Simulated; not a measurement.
Ionisation ladder of curium, from Cm88+ to Cm95+. Each ion is in the ground configuration listed by NIST, and IE = E(next ion) - E(this ion), with E = 0 for the bare nucleus. All-electron calculation, scalar-relativistic Kohn-Sham, LDA (Slater exchange, VWN5 correlation), spin-polarised, spherical densities, finite nucleus; open shells are filled with parallel spins first (spin-orbit coupling, left out, can overturn this in heavy ions); Fermi nuclear charge, rms radius 5.8153 fm. Program: a radial shooting solver on a logarithmic mesh with Libxc functionals.

species,configuration,E (hartree),"IE, Delta-SCF (eV)",-e(HOMO) (eV),HOMO,<r> HOMO (bohr),"IE, NIST (eV)",kind,error (eV)
Cm88+,[He] 2s2 2p4,-17827.5305,29869,29664,2p down,0.0493,28700,theory,+1168.6
Cm89+,[He] 2s2 2p3,-16729.8802,30468,30248,2p up,0.0490,29100,theory,+1367.6
Cm90+,[He] 2s2 2p2,-15610.2162,30932,30714,2p up,0.0488,34600,theory,-3667.8
Cm91+,[He] 2s2 2p1,-14473.4794,31387,31174,2p up,0.0486,35200,theory,-3812.5
Cm92+,[He] 2s2,-13320.0102,36094,35917,2s,0.0520,36000,theory,+94.2
Cm93+,[He] 2s1,-11993.5714,36577,36395,2s up,0.0518,36493,theory,+84.0
Cm94+,[He],-10649.3917,143864,143135,1s,0.0128,143311,theory,+553.1
Cm95+,1s1,-5362.4832,145921,145187,1s up,0.0127,145740,theory,+180.5

Reference values: NIST Atomic Spectra Database (exp. = measured, semi-emp. = semi-empirical, theory = theoretical value adopted there). Errors are taken from the NIST values before rounding. The ionisation energy per charge of the ion left behind rises most, in proportion, at Cm94+ ([He]), from 389.12 to 1514.4 eV. Open shells are spherical and high-spin; term and fine-structure splittings are not resolved. Spin-orbit splitting is averaged out at the scalar-relativistic level.

Cost: 8 timed runs behind this took 0.02 to 0.08 s of wall time each (median 0.04 s), on one thread (processor not recorded).
